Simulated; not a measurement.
Rn VI, 81 electrons, occupied as [Hg] 6p1. Method: scalar-relativistic Kohn-Sham, r2SCAN, spin-polarised, spherical densities, finite nucleus; open shells are filled with parallel spins first (spin-orbit coupling, left out, can overturn this in heavy ions); meta-GGA in the generalised Kohn-Sham scheme; Fermi nuclear charge, rms radius 5.6915 fm; computed with a radial shooting solver on a logarithmic mesh with Libxc functionals.

Unscreened Slater integrals over Kohn-Sham orbitals (hartree). They are taken over the spin-up orbitals.

| integral | value |
|---|---|
| F0(6p,6p) | 0.44575 |
| F2(6p,6p) | 0.24709 |
| F0(6p,6s) | 0.47740 |
| G1(6p,6s) | 0.30754 |
| F0(6p,5d) | 0.53583 |
| F2(6p,5d) | 0.18876 |
| G1(6p,5d) | 0.064915 |
| G3(6p,5d) | 0.060077 |
| F0(6p,5p) | 0.55114 |
| F2(6p,5p) | 0.15785 |
| G0(6p,5p) | 0.028768 |
| G2(6p,5p) | 0.039699 |
| F0(6s,6s) | 0.52155 |
| F0(6s,5d) | 0.60973 |
| G2(6s,5d) | 0.11757 |
| F0(6s,5p) | 0.63157 |
| G1(6s,5p) | 0.055286 |
| F0(5d,5d) | 0.84785 |
| F2(5d,5d) | 0.44909 |
| F4(5d,5d) | 0.30362 |
| F0(5d,5p) | 0.92467 |
| F2(5d,5p) | 0.47889 |
| G1(5d,5p) | 0.59203 |
| G3(5d,5p) | 0.37156 |
| F0(5p,5p) | 1.0325 |
| F2(5p,5p) | 0.55851 |

Derived for the open shells (J is the average intra-shell exchange parameter used in DFT+U). 6p: J = F2/5 = 0.04942 hartree.

The run behind this took 0.35 s of wall time on one thread (processor not recorded).
